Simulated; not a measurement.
Reactions of `[F][Al]([SiH3])[SH]`.

Program: an electronic-structure code. Geometries: PBE0-D4/def2-TZVP. ΔE: electronic, gas phase. CBS: MP2 limit from def2 TZ/QZ plus the TZ coupled-cluster correction, frozen cores. This one scheme is used for every species. def2 core potentials past Kr. For Br, Ge, In, Mg, Te outer-core shells are correlated without core-valence functions, which leaves a few kJ/mol of doubt a bond. Scalar relativity is left out up to krypton. Each species was taken in one conformer, which may not be the lowest.

(1) Order these by ΔE at CCSD(T)/CBS, lowest first. (Estimate.)
A. `[F][Al]([SiH3])[SH]` + `BS` → `BS[SiH3]` + `[F][AlH][SH]`
B. `[F][Al]([SiH3])[SH]` + `C[SiH2][GeH2][PH2]` → `C[SiH2][Al]([F])[SiH3]` + `[PH2][GeH2][SH]`
C. `[F][Al]([SiH3])[SH]` + `CC[TeH]` → `CC[Te][SiH3]` + `[F][AlH][SH]`
D. `[F][Al]([SiH3])[SH]` + `N[SiH2]N` → `[NH2][Al]([F])[SH]` + `N[SiH2][SiH3]`
E. `[F][Al]([SiH3])[SH]` + `OC1(F)CC1` → `OC1([SiH3])CC1` + `[F][Al]([F])[SH]`
F. `[F][Al]([SiH3])[SH]` + `BCOC` → `BC[O][Al]([F])[SH]` + `C[SiH3]`
G. `[F][Al]([SiH3])[SH]` + `C[O][MgH]` → `[SiH3][AlH][SH]` + `C[O][Mg][F]`
H. `[F][Al]([SiH3])[SH]` + `[OH][In]([SH])[Br]` → `[SiH3][O][In]([SH])[Br]` + `[F][AlH][SH]`

Largest T1 diagnostic: 0.015, for `BS`.

Answers

(1) E (-51.7 kcal/mol), F (-48.2 kcal/mol), H (-22.2 kcal/mol), C (-12.2 kcal/mol), A (-9.4 kcal/mol), D (-3.2 kcal/mol), G (+2.7 kcal/mol), B (+22.5 kcal/mol).

Wall times of runs on species here (5 to 13 atoms): PBE0-D4/def2-TZVP relaxation (23 runs), 2.9 s to 2.7 min each on 2 to 4 threads, plus one NVIDIA H100 GPU for 2 of the runs; PBE0-D4/def2-TZVP vibrational analysis (15 runs), 8 s to 5.2 min each on 2 to 4 threads. They ran on various AMD EPYC, Arm Neoverse and Intel Xeon processors (where recorded). Some hosts and some GPUs were shared with other jobs. The program was a development build.
